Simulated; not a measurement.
The nitrogen ion N4+, 3 electrons, occupied as 1s1 2s2 (not the ground configuration).

All-electron calculation, scalar-relativistic Kohn-Sham, RPBE, spin-unpolarised, spherical densities, finite nucleus; Fermi nuclear charge, rms radius 2.5582 fm; without spin polarisation the odd electron is poorly described. Program: a radial shooting solver on a logarithmic mesh with Libxc functionals.

Energy parts (Ry):
part                      energy
total                  -65.96648
kinetic                 65.92210
electron-nucleus      -139.04313
Hartree                 13.18990
exchange-correlation    -6.03536

Orbitals (lengths in bohr, moments of r in powers of bohr; r(max) is where P^2 peaks):
orbital  occ.  eigenvalue (Ry)  r(max)
1s          1        -39.91051  0.1435
2s          2         -7.20626  0.8278

The highest occupied level is 2s at -98.046 eV. The density falls to 0.001 e/bohr^3 at r = 2.20 bohr.

Time and hardware: the calculation behind this took 0.03 s (wall time) on one thread (processor not recorded).
